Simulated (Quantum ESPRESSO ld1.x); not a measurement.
The numbers below are computed, except where a source is named.
Task: All-electron atom: the americium ion Am59+ in [Kr]. Code: ld1.x of Quantum ESPRESSO 7.5. Model: scalar-relativistic Kohn-Sham, LDA (Slater exchange, VWN5 correlation), spin-polarised, spherical densities, point nucleus. Some entries of the table are withheld. Estimate them.

| orbital | occ. | eigenvalue (eV) | <1/r> (bohr^-1) | <r> (bohr) |
|---|---|---|---|---|
| 1s | 2 | -129006 | (1) | 0.01299 |
| 2s | 2 | -27194.6 | 30.80 | 0.05449 |
| 2p | 6 | (2) | 25.19 | 0.05126 |
| 3s | 2 | -9346.53 | 11.48 | 0.1390 |
| 3p | 6 | -8160.92 | 9.922 | 0.1432 |
| 3d | 10 | -7225.36 | 9.171 | 0.1298 |
| 4s | 2 | -4459.22 | 5.555 | 0.2772 |
| 4p | 6 | (3) | 4.967 | 0.2910 |

Result: 
(1) 1s <1/r> (bohr^-1): 130.6
(2) 2p eigenvalue (eV): -22930.5
(3) 4p eigenvalue (eV): -4020.20

Time and hardware: the calculation behind this needed 0.82 s of wall time on one thread (processor not recorded).
